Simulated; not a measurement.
Results of a calculation; reference values are marked as such.
Species: the uranium ion U4+. Configuration: [Rn] 5f2.

Code: a radial shooting solver on a logarithmic mesh with Libxc functionals. Model: scalar-relativistic Kohn-Sham, PBEsol, spin-polarised, spherical densities, finite nucleus; open shells are filled with parallel spins first (spin-orbit coupling, left out, can overturn this in heavy ions); Fermi nuclear charge, rms radius 5.8571 fm.

Energy parts (Ry):
part                        energy
total                  -55904.0951
kinetic                 65645.7744
electron-nucleus      -141188.7978
Hartree                 20566.2399
exchange-correlation     -927.3115

Orbitals (lengths in bohr, moments of r in powers of bohr; r(90%) holds 90 % of the orbital's charge):
[
 {"orbital": "1s up", "occ.": "1", "eigenvalue (Ry)": "-8520.036", "r(90%)": "0.0253", "<r>": "0.01366"},
 {"orbital": "1s down", "occ.": "1", "eigenvalue (Ry)": "-8520.036", "r(90%)": "0.0253", "<r>": "0.01366"},
 {"orbital": "2s up", "occ.": "1", "eigenvalue (Ry)": "-1595.615", "r(90%)": "0.0896", "<r>": "0.05735"},
 {"orbital": "2s down", "occ.": "1", "eigenvalue (Ry)": "-1595.615", "r(90%)": "0.0896", "<r>": "0.05735"},
 {"orbital": "2p up", "occ.": "3", "eigenvalue (Ry)": "-1327.367", "r(90%)": "0.0874", "<r>": "0.05341"},
 {"orbital": "2p down", "occ.": "3", "eigenvalue (Ry)": "-1327.367", "r(90%)": "0.0874", "<r>": "0.05341"},
 {"orbital": "3s up", "occ.": "1", "eigenvalue (Ry)": "-405.0460", "r(90%)": "0.217", "<r>": "0.1479"},
 {"orbital": "3s down", "occ.": "1", "eigenvalue (Ry)": "-405.0317", "r(90%)": "0.217", "<r>": "0.1479"},
 {"orbital": "3p up", "occ.": "3", "eigenvalue (Ry)": "-330.5311", "r(90%)": "0.228", "<r>": "0.1521"},
 {"orbital": "3p down", "occ.": "3", "eigenvalue (Ry)": "-330.5162", "r(90%)": "0.228", "<r>": "0.1521"},
 {"orbital": "3d up", "occ.": "5", "eigenvalue (Ry)": "-265.5871", "r(90%)": "0.214", "<r>": "0.1384"},
 {"orbital": "3d down", "occ.": "5", "eigenvalue (Ry)": "-265.5755", "r(90%)": "0.214", "<r>": "0.1384"},
 {"orbital": "4s up", "occ.": "1", "eigenvalue (Ry)": "-105.3163", "r(90%)": "0.458", "<r>": "0.3204"},
 {"orbital": "4s down", "occ.": "1", "eigenvalue (Ry)": "-105.3063", "r(90%)": "0.458", "<r>": "0.3204"},
 {"orbital": "4p up", "occ.": "3", "eigenvalue (Ry)": "-80.95470", "r(90%)": "0.498", "<r>": "0.3450"},
 {"orbital": "4p down", "occ.": "3", "eigenvalue (Ry)": "-80.94612", "r(90%)": "0.498", "<r>": "0.3450"},
 {"orbital": "4d up", "occ.": "5", "eigenvalue (Ry)": "-56.35295", "r(90%)": "0.530", "<r>": "0.3581"},
 {"orbital": "4d down", "occ.": "5", "eigenvalue (Ry)": "-56.34361", "r(90%)": "0.530", "<r>": "0.3581"},
 {"orbital": "4f up", "occ.": "7", "eigenvalue (Ry)": "-30.27379", "r(90%)": "0.550", "<r>": "0.3546"},
 {"orbital": "4f down", "occ.": "7", "eigenvalue (Ry)": "-30.25946", "r(90%)": "0.549", "<r>": "0.3545"},
 {"orbital": "5s up", "occ.": "1", "eigenvalue (Ry)": "-25.63353", "r(90%)": "0.941", "<r>": "0.6672"},
 {"orbital": "5s down", "occ.": "1", "eigenvalue (Ry)": "-25.58434", "r(90%)": "0.940", "<r>": "0.6665"},
 {"orbital": "5p up", "occ.": "3", "eigenvalue (Ry)": "-18.09160", "r(90%)": "1.07", "<r>": "0.7507"},
 {"orbital": "5p down", "occ.": "3", "eigenvalue (Ry)": "-18.02612", "r(90%)": "1.07", "<r>": "0.7498"},
 {"orbital": "5d up", "occ.": "5", "eigenvalue (Ry)": "-10.12486", "r(90%)": "1.28", "<r>": "0.8803"},
 {"orbital": "5d down", "occ.": "5", "eigenvalue (Ry)": "-10.04181", "r(90%)": "1.28", "<r>": "0.8790"},
 {"orbital": "5f up", "occ.": "2", "eigenvalue (Ry)": "-2.96860", "r(90%)": "2.07", "<r>": "1.320"},
 {"orbital": "5f down", "occ.": "0", "eigenvalue (Ry)": "-2.87990", "r(90%)": "2.09", "<r>": "1.330"},
 {"orbital": "6s up", "occ.": "1", "eigenvalue (Ry)": "-6.22964", "r(90%)": "2.03", "<r>": "1.440"},
 {"orbital": "6s down", "occ.": "1", "eigenvalue (Ry)": "-6.14163", "r(90%)": "2.04", "<r>": "1.445"},
 {"orbital": "6p up", "occ.": "3", "eigenvalue (Ry)": "-4.31033", "r(90%)": "2.45", "<r>": "1.722"},
 {"orbital": "6p down", "occ.": "3", "eigenvalue (Ry)": "-4.24112", "r(90%)": "2.46", "<r>": "1.732"},
 {"orbital": "6d up", "occ.": "0", "eigenvalue (Ry)": "-2.41893", "r(90%)": "3.36", "<r>": "2.323"},
 {"orbital": "6d down", "occ.": "0", "eigenvalue (Ry)": "-2.37836", "r(90%)": "3.39", "<r>": "2.344"},
 {"orbital": "7s up", "occ.": "0", "eigenvalue (Ry)": "-2.23343", "r(90%)": "4.23", "<r>": "3.029"},
 {"orbital": "7s down", "occ.": "0", "eigenvalue (Ry)": "-2.20816", "r(90%)": "4.25", "<r>": "3.047"}
]

The highest occupied level is 5f up at -40.390 eV. The density falls to 0.001 e/bohr^3 at r = 3.42 bohr. For comparison, the ionisation energy in NIST's Atomic Spectra Database is 46 eV (theoretical). In exact Kohn-Sham theory the highest level is minus the ionisation energy, but local and semilocal functionals leave it too shallow, through self-interaction and a potential that decays too fast; potentials with the right tail come closer. The electron density at the nucleus is 6.756e+06 e/bohr^3 (large components only).

Run time: the run behind this took 0.36 s on one thread (processor not recorded).
